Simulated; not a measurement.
Reactions of `[F][Ge]([F])([SH])[Cl]`.

Program: an electronic-structure code. Geometries: PBE0-D4/def2-TZVP. ΔE: electronic, gas phase. CBS: MP2 limit from def2 TZ/QZ plus the TZ coupled-cluster correction, frozen cores. This one scheme is used for every species. Functionals use def2-TZVPP. Elements past krypton have def2 core potentials. For Ge, Sb outer-core shells are correlated without core-valence functions, which leaves a few kJ/mol of doubt a bond. Scalar relativity is left out up to krypton. One conformer a species, not always the lowest.

```
                                                                                                   reaction  B2PLYP (kJ/mol)
                       `[F][Ge]([F])([SH])[Cl]` + `SB(Cl)Cl` → `[F][Ge]([F])([SH])[SH]` + boron trichloride               12
      `[F][Ge]([F])([SH])[Cl]` + `C#[C][GeH]([CH3])[F]` → `C#[C][Ge]([F])([F])[Cl]` + `[CH3][GeH]([F])[SH]`               -1
                                 `[F][Ge]([F])([SH])[Cl]` + `NC[SiH3]` → `[F][Ge]([F])([SiH3])[Cl]` + `NCS`               54
                                `[F][Ge]([F])([SH])[Cl]` + `CO[Si]N` → `C[O][Ge]([F])([SH])[Cl]` + `N[Si]F`              -21
`[F][Ge]([F])([SH])[Cl]` + `[F][Ge]([F])([F])[SiH3]` → `[F][Ge]([SiH3])([SH])[Cl]` + `[F][Ge]([F])([F])[F]`               18
       `[F][Ge]([F])([SH])[Cl]` + `F[Si](F)(F)[SiH3]` → `[F][Ge]([SiH3])([SH])[Cl]` + silicon tetrafluoride             -115
        `[F][Ge]([F])([SH])[Cl]` + `[F][Sb]([SiH3])[Cl]` → `[F][Ge]([SH])([Cl])[Cl]` + `[F][Sb]([F])[SiH3]`               20
              `[F][Ge]([F])([SH])[Cl]` + `F[CH2][GeH2][Cl]` → `[F][Ge]([F])([Cl])[Cl]` + `F[CH2][GeH2][SH]`               10
                  `[F][Ge]([F])([SH])[Cl]` + `N[Si](N)(Cl)Cl` → `[F][Ge]([SH])([Cl])[Cl]` + `N[Si](N)(F)Cl`              -61
                `[F][Ge]([F])([SH])[Cl]` + `N#[C][GeH2][SH]` → `N#[C][Ge]([F])([F])[Cl]` + `[SH][GeH2][SH]`               27
```

(1) Give the CCSD(T)/CBS values in the same order. (An estimate is asked.)

Largest T1 diagnostic: 0.015, for `[F][Sb]([F])[SiH3]`.

Answers

(1) The calculation gave: 12, -2, 53, -26, 16, -123, 20, 9, -61, 27 kJ/mol.

Wall times of runs on species here (4 to 10 atoms): PBE0-D4/def2-TZVPP single point (29 runs), 0.8 to 14 s each on 2 to 4 threads, plus one NVIDIA H100 GPU for one of the runs; PBE0-D4/def2-TZVP relaxation (29 runs), 5.5 s to 2.2 min each on 2 to 4 threads, plus one NVIDIA H100 GPU for one of the runs; CCSD(T)/def2-TZVPP single point (29 runs), 5.5 s to 5.1 min each on 2 to 4 threads, plus one NVIDIA H100 GPU for one of the runs; PBE0-D4/def2-TZVP vibrational analysis (25 runs), 7 s to 4.5 min each on 2 to 4 threads. They ran on various AMD EPYC, Arm Neoverse and Intel Xeon processors (where recorded). Some hosts and some GPUs were shared, and the program was a development build.
